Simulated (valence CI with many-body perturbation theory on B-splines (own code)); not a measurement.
# Bk XCI: calculated level list

Level of theory: configuration interaction combined with many-body perturbation theory (CI+MBPT): five valence electrons over a frozen Dirac-Fock core [He], a basis of 11 s, 11 p, 10 d, 8 f, 5 g, 2 h functions for each j, with the one-electron correlation potential Σ1, the two-electron term Σ2, the three-electron term Σ3, Breit, model QED; selected CI, second order for the rest, scaled by the run's own slope (own B-spline code, finite nucleus).

The last digits are not significant, and no measured levels were compared; by estimate large intervals hold to a few tenths of a per cent, small ones and those within an open d or f shell to about a per cent. Among the levels kept, up to 7600 cm⁻¹ of a level comes from second order outside the variational space, and about a tenth of that is noise between levels of different J, which matters for small intervals.

Levels 136 to 159 of 159, with energies above the lowest level, (2s^2 2p1/2^2 2p3/2) J=3/2. "Leading %" is the weight of the configuration and term that name the level; weights of strongly mixed levels are sums over their largest components and can fall short. In the jj column 3d3/2^4 stands for four electrons in 3d with j = 3/2. Lifetimes count E1, E2, E3, M1 and M2 decay at the calculated energies, and are blank where another channel may lead or the interval is too uncertain; long ones can be off by a factor of two.

| No. | Configuration | Term | J | E (eV) | Leading % | g | Second component | Lifetime | Leading jj |
| --- | --- | --- | --- | --- | --- | --- | --- | --- | --- |
| 136 | 2s²2p²6f | ²F° | 7/2 | 26633 | 38 | 1.137 | 17 % 2s²2p²6f ²G° | 3.26 fs | 2s^2 2p1/2^2 6f7/2 (100 %) |
| 137 | 2s²2p²6g | ²G | 7/2 | 26634 | 42 | 0.882 | 27 % 2s²2p²6g ⁴H | 5.59 fs | 2s^2 2p1/2^2 6g7/2 (100 %) |
| 138 | 2s²2p²6g | ²G | 9/2 | 26646 | 39 | 1.105 | 17 % 2s²2p²6g ⁴F | 5.73 fs | 2s^2 2p1/2^2 6g9/2 (100 %) |
| 139 | 2s²2p²6h | ²H° | 9/2 | 26646 | 42 | 0.903 | 26 % 2s²2p²6h ⁴I° | 8.62 fs | 2s^2 2p1/2^2 6h9/2 (100 %) |
| 140 | 2s²2p²6h | ²H° | 11/2 | 26654 | 39 | 1.085 | 18 % 2s²2p²6h ⁴G° | 8.73 fs | 2s^2 2p1/2^2 6h11/2 (100 %) |
| 141 | 2p⁴3p | ²P° | 1/2 | 26701 | 73 | 0.626 | 19 % 2p⁴3p ⁴D° | 332 as | 2p1/2^2 2p3/2^2 3p1/2 (99 %) |
| 142 | 2s²2p²4s | ⁴P | 3/2 | 26904 | 87 | 1.635 | 12 % 2s²2p²4s ²P | 1.89 fs | 2s^2 2p1/2 2p3/2 4s (100 %) |
| 143 | 2s²2p²4s | ²P | 1/2 | 26909 | 67 | 1.266 | 33 % 2s²2p²4s ⁴P | 1.27 fs | 2s^2 2p1/2 2p3/2 4s (100 %) |
| 144 | 2s²2p²4s | ²D | 5/2 | 26920 | 66 | 1.274 | 34 % 2s²2p²4s ⁴P | 1.79 fs | 2s^2 2p1/2 2p3/2 4s (100 %) |
| 145 | 2s²2p²4s | ²D | 3/2 | 26923 | 65 | 0.909 | 33 % 2s²2p²4s ²P | 1.34 fs | 2s^2 2p1/2 2p3/2 4s (100 %) |
| 146 | 2s²2p²4p | ⁴P° | 1/2 | 26968 | 50 | 1.707 | 28 % 2s²2p²4p ⁴D° | 2.56 fs | 2s^2 2p1/2 2p3/2 4p1/2 (100 %) |
| 147 | 2s²2p²4p | ⁴D° | 3/2 | 26973 | 57 | 1.109 | 20 % 2s²2p²4p ²D° | 2.54 fs | 2s^2 2p1/2 2p3/2 4p1/2 (100 %) |
| 148 | 2s²2p²4p | ²F° | 5/2 | 26985 | 51 | 1.008 | 30 % 2s²2p²4p ²D° | 2.53 fs | 2s^2 2p1/2 2p3/2 4p1/2 (100 %) |
| 149 | 2s²2p²4p | ²P° | 3/2 | 27004 | 43 | 1.256 | 27 % 2s²2p²4p ²D° | 2.64 fs | 2s^2 2p1/2 2p3/2 4p1/2 (99 %) |
| 150 | 2s²2p²3p | ⁴D° | 7/2 | 27013 | 66 | 1.284 | 34 % 2s²2p²3p ²F° | 19.9 fs | 2s^2 2p3/2^2 3p3/2 (99 %) |
| 151 | 2s²2p²3p | ²D° | 5/2 | 27014 | 52 | 1.281 | 38 % 2s²2p²3p ⁴P° | 19.4 fs | 2s^2 2p3/2^2 3p3/2 (99 %) |
| 152 | 2s²2p²3p | ²P° | 1/2 | 27015 | 52 | 1.226 | 36 % 2s²2p²3p ²S° | 19.1 fs | 2s^2 2p3/2^2 3p3/2 (99 %) |
| 153 | 2s²2p²3p | ²P° | 3/2 | 27090 | 60 | 1.279 | 14 % 2s²2p²3p ²D° | 15.0 fs | 2s^2 2p3/2^2 3p3/2 (98 %) |
| 154 | 2s²2p²3p | ²P° | 3/2 | 27130 | 61 | 1.301 | 14 % 2s²2p²3p ²D° | 19.5 fs | 2s^2 2p3/2^2 3p3/2 (99 %) |
| 155 | 2s²2p²3d | ²F | 7/2 | 27178 | 38 | 1.057 | 30 % 2s²2p²3d ²G | 215 as | 2s^2 2p3/2^2 3d3/2 (99 %) |
| 156 | 2s²2p²3d | ²D | 3/2 | 27181 | 28 | 1.152 | 27 % 2s²2p²3d ⁴P | 202 as | 2s^2 2p3/2^2 3d3/2 (99 %) |
| 157 | 2s²2p²3d | ²F | 5/2 | 27182 | 29 | 1.098 | 28 % 2s²2p²3d ⁴D | 192 as | 2s^2 2p3/2^2 3d3/2 (99 %) |
| 158 | 2s²2p²3d | ⁴P | 1/2 | 27188 | 52 | 1.710 | 22 % 2s²2p²3d ²P | 160 as | 2s^2 2p3/2^2 3d3/2 (99 %) |
| 159 | 2s²2p²3d | ²D | 3/2 | 27278 | 71 | 0.787 | 13 % 2s²2p²3d ⁴F | 205 as | 2s^2 2p3/2^2 3d3/2 (99 %) |

Run time: the calculation behind this took 4.1 min (wall time) on one thread of Arm Neoverse N1. The host was shared, so the time is rough.
